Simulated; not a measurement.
Species: Ac3+. Configuration: [Hg] 6p5 5f1 (not the ground configuration). All-electron calculation, scalar-relativistic Kohn-Sham, r2SCAN, spin-unpolarised, spherical densities, finite nucleus; meta-GGA in the generalised Kohn-Sham scheme; Fermi nuclear charge, rms radius 5.6697 fm. Program: a radial shooting solver on a logarithmic mesh with Libxc functionals.

Normalised radial functions P(r) = r R(r), r in bohr:

```
   r/bohr * 6s (the largest magnitude, 0.948, reaches the edge; | marks zero)
 0.001372                             | *
 0.001584                             | *
 0.001845                             | *
  0.00213                             |  *
  0.00248                             |  *
 0.002864                             |  *
 0.003334                             |  *
 0.003851                             |  *
 0.004447                             |  *
 0.005177                             |  *
 0.005979                             |  *
  0.00696                             |  *
 0.008039                             |  *
 0.009358                             |  *
  0.01081                             | *
  0.01258                             | *
  0.01453                             |*
  0.01692                             *
  0.01954                            *|
  0.02274                          *  |
  0.02627                         *   |
  0.03033                         *   |
  0.03531                        *    |
  0.04078                        *    |
  0.04748                         *   |
  0.05483                          *  |
  0.06383                            *|
  0.07372                             | *
  0.08582                             |    *
  0.09911                             |      *
   0.1154                             |      *
   0.1333                             |     *
   0.1539                             |  *
   0.1792                            *|
   0.2069                       *     |
   0.2409                   *         |
   0.2782                   *         |
   0.3238                      *      |
    0.374                            *|
   0.4354                             |      *
   0.5028                             |            *
   0.5854                             |              *
    0.676                             |           *
    0.787                             |   *
   0.9089                       *     |
     1.05             *               |
    1.222     *                       |
    1.411  *                          |
    1.643   *                         |
    1.897       *                     |
    2.209             *               |
    2.551                  *          |
     2.97                       *     |
     3.43                          *  |
    3.993                            *|
    4.611                             *
    5.368                             *
      6.2                             *
```

6s: eigenvalue -62.347 eV, 5 radial nodes at r = 0.0163, 0.0666, 0.171, 0.379, 0.838 bohr, <r> = 1.61 bohr, 90 % of the charge inside 2.28 bohr.

Timing: the calculation behind this needed 0.12 s (wall time) on one thread (processor not recorded).
